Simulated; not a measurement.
The numbers below are computed, except where a source is named.
Zn2+, configuration [Ar] 3d10. Code: a radial shooting solver on a logarithmic mesh with Libxc functionals. Model: scalar-relativistic Kohn-Sham, PBEsol, spin-polarised, spherical densities, finite nucleus; Fermi nuclear charge, rms radius 3.9283 fm.

Unscreened Slater integrals over Kohn-Sham orbitals (eV). They are taken over the spin-up orbitals.

integral,value
"F0(3d,3d)",28.951
"F2(3d,3d)",13.152
"F4(3d,3d)",8.1363
"F0(3d,3p)",31.377
"F2(3d,3p)",14.628
"G1(3d,3p)",18.073
"G3(3d,3p)",10.919
"F0(3d,3s)",31.986
"G2(3d,3s)",13.657
"F0(3d,2p)",41.062
"F2(3d,2p)",7.9237
"G1(3d,2p)",5.9653
"G3(3d,2p)",3.3914
"F0(3p,3p)",34.459
"F2(3p,3p)",17.162
"F0(3p,3s)",35.168
"G1(3p,3s)",23.232
"F0(3p,2p)",46.969
"F2(3p,2p)",9.3761
"G0(3p,2p)",3.6088
"G2(3p,2p)",3.8062
"F0(3s,3s)",35.942
"F0(3s,2p)",47.947
"G1(3s,2p)",3.9176
"F0(2p,2p)",125.26
"F2(2p,2p)",59.110

The run behind this took 0.19 s (wall time) on one thread (processor not recorded).
